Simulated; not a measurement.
# Ligand exchange: C3H5F + In(CH3)2(NH2) → C3H7N + In(CH3)2F

Species: C3H5F (allyl fluoride) `C=CCF`, singlet; In(CH3)2(NH2), singlet; C3H7N (allylamine) `C=CCN`, singlet; In(CH3)2F, singlet. The partners trade F for NH2: C–F and In–NH2 bonds give way to C–NH2 and In–F.

Shapes, held fixed at every level: PBE0-D4/def2-TZVP. Flexible molecules stand in one conformer, not always the lowest. Programs: an electronic-structure code. Electronic energies: no zero-point or thermal term.

(1) Estimate ΔE of this reaction.

## Answers

(1) The highest level, CCSD(T)/def2-TZVPP, gives ΔE = -69.2 kJ/mol; the levels span -76.0 to -69.2. The column of differences is taken from that level and isn't an error. No measured value is set beside it here. For atoms past krypton def2 sets carry core potentials with scalar relativity. Outer-core shells of In are correlated, in sets that cover them unevenly. CCSD(T)/def2-TZVPP lies outside the range of all other levels here, so it shouldn't be taken on trust.

```json
{"level": "HF/def2-TZVPP", "kind": "Hartree–Fock", "ΔE (kJ/mol)": "-72.2", "less CCSD(T)/def2-TZVPP": "-3.0"}
{"level": "r2SCAN-D4/def2-TZVPP", "kind": "meta-GGA", "ΔE (kJ/mol)": "-76.0", "less CCSD(T)/def2-TZVPP": "-6.8"}
{"level": "B3LYP-D4/def2-TZVPP", "kind": "global hybrid", "ΔE (kJ/mol)": "-74.5", "less CCSD(T)/def2-TZVPP": "-5.3"}
{"level": "PBE0-D4/def2-TZVPP", "kind": "global hybrid", "ΔE (kJ/mol)": "-74.6", "less CCSD(T)/def2-TZVPP": "-5.4"}
{"level": "wB97X-V/def2-TZVPP", "kind": "range-separated hybrid", "ΔE (kJ/mol)": "-73.9", "less CCSD(T)/def2-TZVPP": "-4.7"}
{"level": "MP2/def2-TZVPP", "kind": "perturbation theory", "ΔE (kJ/mol)": "-72.5", "less CCSD(T)/def2-TZVPP": "-3.3"}
{"level": "CCSD(T)/def2-TZVPP", "kind": "coupled cluster or CI", "ΔE (kJ/mol)": "-69.2", "less CCSD(T)/def2-TZVPP": "0.0"}
```

Run times: 24 timed runs behind this (inputs of 9 to 12 atoms) needed 1.8 s to 3.7 min of wall time each (median 4.6 s), on 1 to 4 threads of AMD EPYC 9R45 (Zen 5) or Arm Neoverse V2 (where recorded). For example: PBE0-D4/def2-TZVPP single point (4 runs, 9 to 12 atoms), 1.8 to 2.7 s each on 2 to 4 threads; PBE0-D4/def2-TZVP vibrational analysis (3 runs, 10 to 12 atoms), 86 s to 2.6 min each on 2 to 4 threads. The times give a sense of scale, and aren't a controlled comparison. Some hosts were shared, and the program was a development build.
